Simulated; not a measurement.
A set of 12 reactions (group exchange), with CCSD(T)/CBS values in kJ/mol:

```tsv
reaction	ΔE
`C[Si](O)(O)O` + `[CH2]1[NH][AlH]1` → `C[CH]1[NH][AlH]1` + `O[SiH](O)O`	44.8
`CC(C)(C)[O][Zn][F]` + `CCCCSC` → `C[S][Zn][F]` + `CCCCOC(C)(C)C`	-13.2
`[SiH3][SiH2][SnH3]` + `CC(C)F` → `C[CH](C)[SnH3]` + `F[SiH2][SiH3]`	-117.2
`[SeH][SiH]1C[SiH2]1` + `[SH][SnH3]` → `[SH][SnH2][SeH]` + `C1[SiH2][SiH2]1`	-20.1
`C=C(O)[SiH2]C=O` + `CBr` → `O=C[SiH2]Br` + `C=C(C)O`	-137.5
`FC/C(F)=C\C(F)(F)F` + `CC` → `CCC(F)(F)F` + `C=C(F)CF`	-32.9
`O[SiH](O)/C=C\[SiH2]Cl` + `C=C[SiH3]` → `C=C[SiH2][SiH](O)O` + `C=C[SiH2]Cl`	18.7
`O=C=C[TeH]` + `[CH3][AlH2]` → `[CH3][AlH][TeH]` + `C=C=O`	-154.2
`[CH3][Al]([CH3])[SeH]` + `CC(F)(F)CCl` → `CC(F)(F)[SeH]` + `[CH3][Al]([CH3])[CH2]Cl`	156.5
`C[Se][AsH2]` + `OCF` → `C[Se]C(O)F` + `[AsH3]`	79.2
`BO[SiH](S)Cl` + `BO[SiH](C)F` → `BBO[SiH](C)F` + `O[SiH](S)Cl`	154.1
`[NH2][Ga]([SH])[Cl]` + `C=CCBr` → `[NH2][Ga]([Cl])[Br]` + `C=CCS`	-33.7
```

Program: an electronic-structure code. Geometries: PBE0-D4/def2-TZVP. ΔE: electronic, gas phase. CCSD(T)/CBS adds triple-zeta CCSD(T) − MP2 to the extrapolated MP2 energy (def2 sets, frozen cores). This one scheme is used for every species. Double bonds are as drawn, so ΔE can hold a change between cis and trans. DFT in def2-TZVPP. B3LYP here is the variant with VWN-RPA as its local correlation; programs differ in this. Elements past krypton have def2 core potentials. For As, Br, Ga, Se, Sn, Te outer-core shells are correlated without core-valence functions, which leaves a few kJ/mol of doubt a bond. Scalar relativity is left out up to krypton. Each species was taken in one conformer, which may not be the lowest. Close contacts that the SMILES don't draw, and that count in the energies: Cl···Al 2.50 Å in `[CH3][Al]([CH3])[CH2]Cl`.

(1) Give the mean, mean absolute and largest difference (level minus CCSD(T)/CBS, kJ/mol) for: PBE-D4, r2SCAN-D4, PBE0-D4, B3LYP-D4, ωB97M-V, B2PLYP, PBE, r2SCAN, MP2/def2-TZVPP, SCS-MP2/def2-TZVPP, HF/def2-QZVPP, MP2/def2-QZVPP, SCS-MP2/def2-QZVPP, HF/CBS(def2). (Estimate.)

The largest T1 diagnostic in the set is 0.016, for `C=C=O` (customary mark 0.02).

CCSD(T)/CBS is a level of theory with its own doubt, and the functionals carry their triple-zeta basis error, so these figures describe this set and don't rank the functionals.

Answers

(1) Computed: 
```
             level  mean  mean absolute  largest
            PBE-D4   1.0            8.0     26.2
         r2SCAN-D4   0.5            4.6     17.2
           PBE0-D4   0.7            5.7     23.6
          B3LYP-D4   1.9            4.3     11.5
           ωB97M-V   1.0            4.2      9.7
            B2PLYP   1.4            2.3      5.1
               PBE   0.4            8.2     28.2
            r2SCAN   0.4            4.6     17.7
    MP2/def2-TZVPP   1.7            4.1    -11.5
SCS-MP2/def2-TZVPP   2.0            4.3     -9.2
     HF/def2-QZVPP   0.1            8.6     21.0
    MP2/def2-QZVPP   0.8            4.0    -13.9
SCS-MP2/def2-QZVPP   1.1            3.7    -11.6
      HF/CBS(def2)   0.1            8.5     20.9
```

Wall-clock times of runs on species here (4 to 27 atoms): PBE-D4/def2-TZVPP single point (48 runs), 0.35 to 12 s each on 2 to 4 threads, plus one NVIDIA H100 GPU for 6 of the runs; B3LYP-D4/def2-TZVPP single point (48 runs), 0.45 to 7.5 s each on 2 to 4 threads, plus one NVIDIA H100 GPU for 6 of the runs; B97M-V/def2-TZVPP single point (40 runs), 1 to 13 s each on 2 to 4 threads, plus one NVIDIA H100 GPU for 4 of the runs; MP2/def2-QZVPP single point (42 runs), 4 to 36 s each on 2 to 4 threads, plus one NVIDIA H100 GPU for 6 of the runs; CCSD(T)/def2-TZVPP single point (46 runs), 0.95 s to 18 min each on 2 to 4 threads, plus one NVIDIA H100 GPU for 6 of the runs; CCSD(T)/def2-QZVPP single point (4 runs), 61 s to 6.2 min each on 2 threads. They ran on various AMD EPYC, Arm Neoverse and Intel Xeon processors (where recorded). Some hosts and some GPUs were shared, and the program was a development build.
